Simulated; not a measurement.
Species: BAsH₆, charge 0, singlet. BAsH6 (SMILES B.[AsH3]).
B3LYP-D3(BJ)/def2-TZVP minimum from the program:
```xyz
8

B      0.5687     1.3529     0.9413
H      1.7398     1.1060     1.0540
H      0.2973     2.2845     0.2318
H     -0.0850     1.2531     1.9452
As    -0.1133    -0.2695    -0.1875
H      0.4741    -0.5065    -1.5579
H     -1.5753    -0.3414    -0.5570
H      0.0448    -1.6650     0.3664
```
Charge 0, spin multiplicity 1.

Total energies in cc-pVTZ, 14 correlated electrons, 15 frozen orbitals. Radicals and triplets start from unrestricted determinants; spin-orbit coupling is neglected. Cores are frozen in correlated methods (noble-gas shells, and filled d and f shells in the p block). No relativity.

| method | program | energy (Eh) | minus CCSDT(Q) (mEh) |
|---|---|---|---|
| HF | unnamed code | -2262.38234 | 347.93 |
| MP2 | unnamed code | -2262.67472 | 55.55 |
| CCSD | unnamed code | -2262.71756 | 12.70 |
| CCSD(T) | unnamed code | -2262.72869 | 1.57 |
| CCSDT(Q) | unnamed code | -2262.73026 | 0.00 |

Rough core times of the program's runs on a shared machine: CCSD(T) 20 s, CCSDT(Q) 60 min.
